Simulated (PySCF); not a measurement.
Someone meant to run HF/6-31G run with PySCF on H6Ga2, singlet, at the geometry of the source list.

The PySCF input:
```python
from pyscf import gto, scf

mol = gto.M(
    atom='''
Ga    1.319300   -0.000000    0.000000
Ga   -1.319300   -0.000000    0.000000
H     0.000000    1.257000   -0.000000
H     2.049800    0.000000    1.366900
H     2.049800    0.000000   -1.366900
H     0.000000   -1.257000   -0.000000
H    -2.049800    0.000000    1.366900
H    -2.049800    0.000000   -1.366900
''',
    basis='6-31g',
    charge=0,
    spin=0,
    verbose=4,
)

mf = scf.RHF(mol)
mf.kernel
print('E =', mf.e_tot)
```

The log (banner, timings and long lists left out):

```
PySCF version 2.14.0

[INPUT] verbose = 4
[INPUT] num. atoms = 8
[INPUT] num. electrons = 68
[INPUT] charge = 0
[INPUT] spin (= nelec alpha-beta = 2S) = 0
[INPUT] symmetry False subgroup None
[INPUT] Mole.unit = angstrom
[INPUT] Symbol           X                Y                Z      unit          X                Y                Z       unit  Magmom
[INPUT]  1 Ga     1.319300000000   0.000000000000   0.000000000000 AA    2.493115676139   0.000000000000   0.000000000000 Bohr   0.0
[INPUT]  2 Ga    -1.319300000000   0.000000000000   0.000000000000 AA   -2.493115676139   0.000000000000   0.000000000000 Bohr   0.0
[INPUT]  3 H      0.000000000000   1.257000000000   0.000000000000 AA    0.000000000000   2.375385738578   0.000000000000 Bohr   0.0
[INPUT]  4 H      2.049800000000   0.000000000000   1.366900000000 AA    3.873560610133   0.000000000000   2.583066639668 Bohr   0.0
[INPUT]  5 H      2.049800000000   0.000000000000  -1.366900000000 AA    3.873560610133   0.000000000000  -2.583066639668 Bohr   0.0
[INPUT]  6 H      0.000000000000  -1.257000000000   0.000000000000 AA    0.000000000000  -2.375385738578   0.000000000000 Bohr   0.0
[INPUT]  7 H     -2.049800000000   0.000000000000   1.366900000000 AA   -3.873560610133   0.000000000000   2.583066639668 Bohr   0.0
[INPUT]  8 H     -2.049800000000   0.000000000000  -1.366900000000 AA   -3.873560610133   0.000000000000  -2.583066639668 Bohr   0.0

nuclear repulsion = 291.726939696849
number of shells = 34
number of NR pGTOs = 204
number of NR cGTOs = 66
basis = 6-31g
ecp = {}
E = 0
```

What went wrong, and how is it mended?

mf.kernel was named but not called. No SCF is run; the script ends without an error and prints an energy of 0. Mend: mf.kernel().
```diff
 mf = scf.RHF(mol)
-mf.kernel
-print('E =', mf.e_tot)
+mf.kernel()
```
The mended run converges to -3849.25915 Eh.
